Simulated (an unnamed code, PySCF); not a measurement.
B(H)(F)2(HOMe) (CH5BF2O), SMILES CO.FBF (of its parts, which are bonded in the computed structure), neutral, multiplicity 1.

Coordinates come from a PBE0-D3(BJ)/def2-SVP optimisation. The structure was generated by enumeration; whether it is a known compound was not checked.

Vertical ionisation energy (IE) and electron affinity (EA) in eV. Rows of orbital energies are one-electron estimates. Where ΔSCF, EOM or ADC give a negative EA the extra electron is unbound and the value depends on the basis.

```json
[
 {"level": "−ε(HOMO), −ε(LUMO), HF/def2-TZVP (PySCF)", "IE": "13.02", "EA": "-2.98"},
 {"level": "−ε(HOMO), −ε(LUMO), PBE/def2-TZVP (PySCF)", "IE": "(withheld)", "EA": "(withheld)"},
 {"level": "ΔSCF, CAM-B3LYP/def2-SVPD (unnamed code), final states of multiplicity 2 and 2", "IE": "11.91", "EA": "-1.13"},
 {"level": "ΔSCF, PBE/def2-SVPD (unnamed code), final states of multiplicity 2 and 2", "IE": "11.06", "EA": "-0.95"}
]
```

### Question
What belongs in the gaps? (An estimate is asked for; the answer gives what the named calculation found.)

### Answer

- −ε(HOMO), −ε(LUMO), PBE/def2-TZVP (PySCF), IE: 7.31
- −ε(HOMO), −ε(LUMO), PBE/def2-TZVP (PySCF), EA: 0.75

### Question
What vertical singlet–triplet gap does ΔSCF give with CAM-B3LYP/def2-SVPD (unnamed code) and with PBE/def2-SVPD (unnamed code)? (An estimate is asked for; the answer gives what the named calculation found.)

### Answer
8.07 and 7.08 eV (triplet above singlet where positive).
